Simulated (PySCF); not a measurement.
# Telling isomers of C2H2BrF apart by NMR

PySCF calculation with PBE0-D3(BJ)/def2-SVP geometry, J: B3LYP/pcJ-1 (pcSseg-1 on Br) and shielding tensors at PBE0/pcSseg-1 (GIAO); gas phase, relativity neglected, a single conformation, rapidly exchanging positions averaged.

δ = σ(ref) − σ, references computed at the same level: ¹H (σ = 31.27 ppm), ¹³C (σ = 184.41 ppm) vs TMS. Multiplet labels drop J under 1 Hz and among equivalent protons, and merge close values. Unscaled 3J(H,H) run several per cent high. One-bond C–F couplings are unscaled and too large by tens of Hz. Shifts are as computed. Against solution values, carbons near 30 ppm lie about +2 ppm off and those near 130 ppm about +5 ppm; carbons on Br a further +13 ppm. Of 1211 compounds with measured shifts, 218 miss one by over three times the rms of a fit or turn the order of signals round; such compounds aren't used in these exercises. Spin–orbit coupling, which shields carbons bonded to Br, is absent.

(1) Tabulate the signals of `F/C=C/Br`, `C=C(F)Br` and their relative energies.

(2) What is the quickest way to tell F/C=C/Br from C=C(F)Br?

Answers

(1) 
| SMILES | carbon types | δC | δH | E rel. (kcal/mol) |
| --- | --- | --- | --- | --- |
| F/C=C/Br | 2×CH | 162.6, 112.9 | 6.96 (dd, 1H), 6.00 (dd, 1H) | 1.4 |
| C=C(F)Br | 1×C 1×CH2 | 166.4, 102.3 | 5.20 (dd, 1H), 4.93 (dd, 1H) | 0.0 |

Energies are electronic energies at PBE0/pcSseg-1 on these geometries, without zero-point or thermal terms, each for the one conformer computed, which needn't be the lowest.

(2) Both give the same number of carbon signals, but DEPT or the intensities differ. The first has an alkene CH at 162.6 ppm, the second a fully substituted alkene carbon (C) at 166.4 ppm. In the proton spectra the most deshielded non-exchanging signals are 6.96 (dd, J = 87.7, 12.7 Hz, 1H) and 5.20 (dd, J = 8.3, 2.9 Hz, 1H).

Time and hardware: 4 timed runs behind this (inputs of 6 atoms) took 5.5 to 12 s of wall time each, on one thread of Arm Neoverse V2 (where recorded). Some hosts were shared with other jobs.
